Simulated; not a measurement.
Reactions of C2H9BOSi, SMILES `CBC[SiH2]O`.

Program: an electronic-structure code. Geometries: PBE0-D4/def2-TZVP. ΔE: electronic, gas phase. CCSD(T)/CBS adds triple-zeta CCSD(T) − MP2 to the extrapolated MP2 energy (def2 sets, frozen cores). This one scheme is used for every species. Functionals use def2-TZVPP. def2 core potentials past Kr. For Ge, Se, Sn, Te outer-core shells are correlated without core-valence functions, which leaves a few kJ/mol of doubt a bond. Scalar relativity is left out up to krypton. One conformer a species, not always the lowest.

```tsv
reaction	CCSD/CBS(def2) (kcal/mol)	r2SCAN-D4 (kcal/mol)	ωB97M-V (kcal/mol)	MP2/CBS(def2) (kcal/mol)
`CBC[SiH2]O` + `C=C=[C](F)[SnH3]` → `C=C=C(F)BC` + `O[SiH2][CH2][SnH3]`	-6.9	-6.7	-6.4	-7.1
`CBC[SiH2]O` + `[F][GeH2][SH]` → `C[BH][GeH2][F]` + `O[SiH2]CS`	31.8	33.3	32.8	33.4
`CBC[SiH2]O` + SiH₄ → `CB[SiH3]` + `C[SiH2]O`	10.2	10.1	11.2	11.9
`CBC[SiH2]O` + `CCCSC` → `CCCSCC` + `BC[SiH2]O`	11.8	13.3	12.6	11.7
`CBC[SiH2]O` + `C[SiH2][TeH]` → `O[SiH2][TeH]` + `CBC[SiH2]C`	0.9	0.2	0.5	0.7
`CBC[SiH2]O` + `C[SiH3]` → `CB[SiH2]C` + `C[SiH2]O`	10.8	10.8	11.8	12.4
`CBC[SiH2]O` + `N#CN` → `N#CN[SiH2]O` + `CBC`	-13.4	-12.6	-12.7	-13.4
`CBC[SiH2]O` + `N[SiH2]N` → `N[SiH2]N[SiH2]O` + `CBC`	-14.4	-13.6	-14.0	-14.1
`CBC[SiH2]O` + `[F][Al]([Cl])[SeH]` → `C[Se][Al]([F])[Cl]` + `BC[SiH2]O`	15.0	16.0	15.5	14.3
`CBC[SiH2]O` + H₂ → `BC` + `C[SiH2]O`	0.0	2.3	1.2	2.5
```

Q: Give the CCSD(T)/CBS values in the same order. (Best estimate.)

A: Computed: -7.0, 31.8, 10.4, 11.7, 0.7, 10.9, -13.1, -14.2, 14.7, 1.3 kcal/mol.

Largest T1 diagnostic: 0.014, for `C=C=[C](F)[SnH3]`.

Wall-clock times of runs on species here (2 to 18 atoms): PBE0-D4/def2-TZVPP single point (27 runs), 0.05 to 7.5 s each on 2 to 4 threads, plus one NVIDIA H100 GPU for one of the runs; PBE0-D4/def2-TZVP vibrational analysis (19 runs), 0.15 s to 4.7 min each on 2 to 4 threads. They ran on various AMD EPYC, Arm Neoverse and Intel Xeon processors (where recorded). Some hosts and some GPUs were shared, and the program was a development build.
